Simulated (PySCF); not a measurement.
This PySCF input asks for the NMR shieldings of `C(=C)(C)[Si@H](CF)CBr`, C₅H₁₀BrFSi; the geometry comes from GFN2-xTB.

```python
import basis_set_exchange as bse
import numpy as np
from pyscf import gto, dft
from pyscf.prop import nmr

atoms = """
C    -2.107505   -0.664765    0.222833
C    -1.069591    0.136685    0.439232
C    -1.269202    1.578290    0.809094
Si    0.718909   -0.462048    0.302077
C     1.857538    1.019832   -0.150144
F     1.419641    1.604137   -1.323763
C     0.920943   -1.719508   -1.125259
Br    0.287572   -3.477268   -0.559873
H    -1.995846   -1.702237   -0.040787
H    -3.123805   -0.310957    0.307407
H    -2.326500    1.813253    0.905828
H    -0.771977    1.801018    1.751790
H    -0.837858    2.222832    0.045090
H     1.249707   -1.047500    1.541863
H     1.840810    1.802415    0.609657
H     2.896895    0.731145   -0.321086
H     0.342635   -1.458607   -2.008500
H     1.958875   -1.860401   -1.417115
"""
names = dict.fromkeys(["C", "Si", "F", "Br", "H"], "pcSseg-1")
basis = {el: gto.basis.parse(bse.get_basis(n, elements=[el], fmt="nwchem")) for el, n in names.items()}
mol = gto.M(atom=atoms, basis=basis, charge=0, verbose=0)
mf = dft.RKS(mol, xc="PBE0")
mf.grids.level = 2
mf.grids.alignment = dft.numint.BLKSIZE   # the property module wants whole blocks of grid points
mf.conv_tol = 1e-9
mf.kernel()

calc = nmr.RKS(mf)   # GIAO
C = mf.mo_coeff
Co = C[:, mf.mo_occ > 0]
resp = mf.gen_response(singlet=True, hermi=2)
def vind(x):   # induced exchange potential for any number of trial vectors
    d = np.einsum("pi,xij,qj->xpq", C, 2 * x.reshape(-1, C.shape[1], Co.shape[1]), Co, optimize=True)
    return np.einsum("xpq,pi,qj->xij", resp(d - d.transpose(0, 2, 1)), C, Co, optimize=True).ravel()
mo1, _ = nmr.rhf.solve_mo1(calc, with_cphf=vind)
sigma = calc.kernel(mo1)
for i, s in enumerate(sigma):   # ppm
    w = np.linalg.eigvalsh((s + s.T) / 2)
    print("%2d %-2s iso %8.1f  s11 %8.1f  s22 %8.1f  s33 %8.1f" % (i, mol.atom_pure_symbol(i), w.mean(), *w))
```

Task: What does it print?

Result: 
```
 0 C  iso     47.5  s11    -70.6  s22     63.3  s33    149.7
 1 C  iso     39.7  s11    -71.6  s22     20.5  s33    170.3
 2 C  iso    159.2  s11    143.7  s22    148.3  s33    185.6
 3 Si iso    377.7  s11    347.1  s22    371.6  s33    414.4
 4 C  iso    107.5  s11     61.1  s22     85.0  s33    176.5
 5 F  iso    478.7  s11    418.8  s22    491.1  s33    526.2
 6 C  iso    163.6  s11    147.4  s22    154.6  s33    188.9
 7 Br iso   2437.5  s11   2116.4  s22   2173.5  s33   3022.4
 8 H  iso     25.2  s11     21.3  s22     25.2  s33     29.1
 9 H  iso     25.4  s11     22.8  s22     24.7  s33     28.8
10 H  iso     29.8  s11     26.0  s22     28.1  s33     35.2
11 H  iso     29.7  s11     25.8  s22     28.3  s33     35.1
12 H  iso     29.4  s11     24.6  s22     29.6  s33     33.9
13 H  iso     27.2  s11     23.8  s22     26.6  s33     31.2
14 H  iso     26.7  s11     23.6  s22     26.2  s33     30.4
15 H  iso     26.8  s11     22.7  s22     26.7  s33     30.9
16 H  iso     28.7  s11     22.6  s22     27.8  s33     35.6
17 H  iso     28.8  s11     20.9  s22     28.4  s33     37.3
```

These numbers come from an equivalent density-fitted implementation of the same equations, which agrees with the script to about 0.01 ppm for H and up to a few tenths of a ppm for heavy atoms, so last digits may differ.

Relativistic effects, spin–orbit coupling among them, are left out; they matter for Br and for the light atoms bonded to it.

Size and cost of the density-fitted run: 217 basis functions, 53 s wall time on 1 thread of an Arm Neoverse V2, shared host; peak memory 1.1 GiB.
